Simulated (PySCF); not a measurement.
Caution: the highest occupied level lies above zero, a sign of self-interaction error and of too few diffuse functions.

**H2BS, SMILES `[BH-]S` (charge -1, multiplicity 1)**

Method: PBE0-D3(BJ)/def2-TZVPD run with PySCF 2.14.0.

* **HOMO**: 0.80 eV
* **total energy**: -424.0433 Ha
* **cost**: about 7 core-seconds (a rough figure)

Bonded distances (Å): B1–S2 1.791, B1–H3 1.221, S2–H4 1.406. Angles (°): S2–B1–H3 110.8, B1–S2–H4 113.1.
Charge -1, spin multiplicity 1.
